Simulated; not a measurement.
All-electron atom: Ce in [Xe] 4f1 5d1 6s2.

Method: Dirac Kohn-Sham, PW91, spin-unpolarised, spherical densities, finite nucleus; open shells fill j = l - 1/2 first; Fermi nuclear charge, rms radius 4.8771 fm; computed with a radial shooting solver on a logarithmic mesh with Libxc functionals.

Energy parts (hartree):
part                       energy
total                  -8865.9034
kinetic                 9510.9752
electron-nucleus      -21593.3371
Hartree                 3427.6513
exchange-correlation    -211.1929

Orbitals (lengths in bohr, moments of r in powers of bohr; r(max) is where P^2 peaks):
| orbital | occ. | eigenvalue (hartree) | <r^2> | r(max) | small-component weight |
|---|---|---|---|---|---|
| 1s1/2 | 2 | -1478.622 | 0.0008208 | 0.01574 | 4.61e-02 |
| 2s1/2 | 2 | -236.6542 | 0.01300 | 0.08922 | 1.00e-02 |
| 2p1/2 | 2 | -223.4617 | 0.009533 | 0.06797 | 1.00e-02 |
| 2p3/2 | 4 | -207.0440 | 0.01079 | 0.07323 | 9.44e-03 |
| 3s1/2 | 2 | -50.95502 | 0.08864 | 0.2548 | 3.07e-03 |
| 3p1/2 | 2 | -45.36386 | 0.08353 | 0.2416 | 3.01e-03 |
| 3p3/2 | 4 | -42.13788 | 0.09106 | 0.2530 | 2.84e-03 |
| 3d3/2 | 4 | -32.35283 | 0.07457 | 0.2033 | 2.72e-03 |
| 3d5/2 | 6 | -31.66007 | 0.07671 | 0.2065 | 2.67e-03 |
| 4s1/2 | 2 | -10.30652 | 0.4584 | 0.5934 | 9.46e-04 |
| 4p1/2 | 2 | -8.22958 | 0.4896 | 0.6027 | 8.80e-04 |
| 4p3/2 | 4 | -7.53609 | 0.5309 | 0.6270 | 8.25e-04 |
| 4d3/2 | 4 | -4.12486 | 0.6331 | 0.6478 | 6.81e-04 |
| 4d5/2 | 6 | -4.00339 | 0.6497 | 0.6558 | 6.66e-04 |
| 5s1/2 | 2 | -1.48885 | 2.589 | 1.372 | 2.10e-04 |
| 5p1/2 | 2 | -0.92260 | 3.292 | 1.499 | 1.68e-04 |
| 5p3/2 | 4 | -0.82146 | 3.622 | 1.566 | 1.53e-04 |
| 4f5/2 | 1 | -0.20347 | 1.609 | 0.7057 | 3.42e-04 |
| 4f7/2 | 0 | -0.19128 | 1.651 | 0.7105 | 3.37e-04 |
| 6s1/2 | 2 | -0.13841 | 21.41 | 3.741 | 2.57e-05 |
| 5d3/2 | 1 | -0.11689 | 10.30 | 2.144 | 6.11e-05 |
| 5d5/2 | 0 | -0.10951 | 10.84 | 2.185 | 5.83e-05 |

The highest occupied level is 5d3/2 at -3.181 eV. The configuration is held as typed, so some empty levels lie below it. The electron density at the nucleus is 3.83e+05 e/bohr^3.

Timing: the calculation behind this took 0.15 s of wall time on one thread of Arm Neoverse V2. The host was shared with other jobs, which can slow a run.
